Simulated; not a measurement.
CH5BFNSi can be A, `FBC1N[SiH2]1`, or B, `FC1NB[SiH2]1`.

Isolated molecules relaxed with PBE0-D4/def2-TZVP; ΔE leaves out vibrations. CCSD(T)/CBS is the MP2 limit (def2-TZVPP, def2-QZVPP) plus CCSD(T) − MP2 in def2-TZVPP, frozen cores. DFT in def2-TZVPP. B3LYP here is the variant with VWN-RPA as its local correlation; programs differ in this. One conformer a species, not always the lowest. Close contacts that the SMILES don't draw, and that count in the energies: Si···N 2.41 Å in `FC1NB[SiH2]1`.

Which isomer does CCSD(T)/CBS put lower? Give the gap. (Estimate.)

The calculation gave: A, by 82.7 kJ/mol.

Give E(B) − E(A) in kJ/mol with B2PLYP, PBE0-D4, r2SCAN-D4, ωB97M-V, PBE-D4, B3LYP, CCSD(T)/def2-TZVPP. (Best estimate.)

The calculation gave: B2PLYP 85.1, PBE0-D4 72.0, r2SCAN-D4 85.6, ωB97M-V 80.5, PBE-D4 70.5, B3LYP 80.1, CCSD(T)/def2-TZVPP 81.1. None reverses the order clearly.

Largest T1 diagnostic: 0.014.

Wall times of runs on species here (10 atoms): PBE-D4/def2-TZVPP single point (2 runs), 0.8 to 2.2 s each; CCSD(T)/def2-TZVPP single point (2 runs), 26 s to 1.7 min each. They ran on 4 threads of AMD EPYC 9R45 or Arm Neoverse V1. The hosts were shared with other jobs. The program was a development build.
